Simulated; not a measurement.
The gradient vanishes at this geometry of [HSiO]+ (H bonded to Si, point group Cs).

```xyz
3

O      1.3133    -0.2362     0.2578
Si    -0.0342     0.4239    -0.4149
H     -1.2792    -0.1877     0.1571
```
Charge +1, spin multiplicity 3.

Problem. Is this stationary point a minimum or a saddle point for frozen-core CCSD(T)/def2-TZVP, unrestricted? Give the evidence from the Hessian.

Solution. Minimum. Harmonic wavenumbers (cm⁻¹): 615, 937, 2087. At this level the state lies 2.23 eV above the linear H–Si–O structure found at multiplicity 1. At this point <S²> of the reference = 2.02.
